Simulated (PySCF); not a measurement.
One molecule, a ladder of functionals, a line

Molecule: `C=[CH][GeH3]`, C2H6Ge.

Structure with atom numbers: `[CH2:1]=[CH:2][GeH3:3]`; H(Xn) means a hydrogen on atom n. Ha(C1) is cis to Ge3; Hb(C1) is trans to Ge3.

GIAO shieldings (ppm, equivalent atoms averaged) in PySCF on the PBE0-D3(BJ)/def2-SVP geometry, basis pcSseg-2, gas phase, non-relativistic:

| functional | exact exchange (%) | σ(C1) | σ(Ge3) |
| --- | --- | --- | --- |
| BLYP | 0 | 32.5 | 1471.4 |
| BP86 | 0 | 35.3 | 1488.1 |
| PBE | 0 | 35.0 | 1498.8 |
| B3LYP | 20 | 34.2 | 1514.0 |
| mPW1PW91 | 25 | 36.8 | 1543.1 |
| BHandHLYP | 50 | 37.6 | 1576.3 |
| HF | 100 | 45.8 | 1675.6 |

(1) Fit each shielding as a line in the percentage of exact exchange.

(2) What does the line predict for PBE0 (25 %), and what does the run give?

Results:

(1) σ(C1) = 33.6 + 0.11 x (rms 1.3 ppm); σ(Ge3) = 1485.6 + 1.89 x (rms 9.2 ppm). The functionals also differ in their semilocal parts, which the line can't hold; Hartree–Fock has no correlation at all.

(2) σ(C1): 36.4 predicted, 37.4 computed; σ(Ge3): 1532.8 predicted, 1550.3 computed ppm.

Run times: 8 timed runs behind this (inputs of 9 atoms) needed 5.4 to 14 s of wall time each (median 8.9 s), on one thread of AMD EPYC 9R45. Among them: HF/pcSseg-2 NMR shielding, 5.4 s; PBE/pcSseg-2 NMR shielding, 14 s. The times give a sense of scale, and aren't a controlled comparison. The hosts were shared, so the times are rough.
